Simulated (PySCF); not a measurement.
Several structures and their simulated spectra, in scrambled order.

A. `CC(C)(C)c1cpccn1`
B. SMILES CC/C=C/CO[SiH3]
C. methyl 3-chloropropanoate (SMILES COC(=O)CCCl)

Spectrum 1. $^{1}$H NMR (300 MHz, computed): δ 3.88 (s, 3H), 3.71 (t, 2H), 2.71 (t, 2H). $^{13}$C{$^{1}$H} NMR (computed): δ 178.4 (C), 54.0 (CH3), 45.0 (CH2), 41.1 (CH2).

Spectrum 2. $^{1}$H NMR (300 MHz, computed): δ 9.37 (m, 1H), 9.24 (m, 1H), 8.67 (m, 1H), 1.42 (s, 9H). $^{13}$C{$^{1}$H} NMR (computed): δ 176.2 (C), 156.3 (CH), 154.4 (CH), 152.3 (CH), 41.8 (C), 32.6 (CH3).

Spectrum 3. $^{1}$H NMR (300 MHz, computed): δ 6.02 (m, 1H), 5.84 (m, 1H), 4.89 (s, 3H), 4.24 (d, 2H), 2.10 (m, 2H), 1.10 (t, 3H). $^{13}$C{$^{1}$H} NMR (computed): δ 142.4 (CH), 137.1 (CH), 70.9 (CH2), 32.0 (CH2), 17.2 (CH3).

Relativity neglected, one computed conformer, no solvent, fast rotation and ring inversion assumed for equivalent nuclei. Coordinates at the GFN2-xTB level; NMR shieldings at PBE0/pcSseg-1/GIAO; PySCF 2.14.0 with density-fitted response routines.

Shifts are taken against calculated references (same method and geometry level): TMS for $^{1}$H (31.72 ppm), $^{13}$C (186.93 ppm). Splittings of carbon signals by F and P are missing where no couplings were computed. Where no couplings were computed, multiplicities follow the n + 1 count of equivalent neighbours, and m marks all less simple cases (inequivalent or close neighbours, rings, F or P nearby). Shifts are as computed. Against solution values, carbons near 30 ppm lie about +3 ppm off and those near 130 ppm about +5 ppm; carbons on Cl a further +6 ppm. Of 1211 compounds with measured shifts, 218 miss one by over three times the rms of a fit or turn the order of signals round; such compounds aren't used in these exercises. Carbons bonded to Cl come out too deshielded.

Question: Match each spectrum to its structure.

Answer: 1–C, 2–A, 3–B.

- Spectrum 1 (C): 4 $^{13}$C signals; δC 178.4 is an ester carbonyl carbon; δC 54.0 is a methyl carbon bonded to O.
- Spectrum 2 (A): 6 $^{13}$C signals; δC 156.3 is an aromatic CH next to a ring nitrogen; δC 41.8 is a quaternary sp3 carbon on an aromatic ring.
- Spectrum 3 (B): 5 $^{13}$C signals; δC 142.4 is an alkene CH; δC 137.1 is an alkene CH.

Timing: 3 timed runs behind this (PBE0/pcSseg-1 NMR shielding; inputs of 14 to 22 atoms) took 23 to 83 s of wall time each, on one thread of Arm Neoverse V1 or Intel Xeon at 2.5 GHz. The hosts were shared with other jobs.
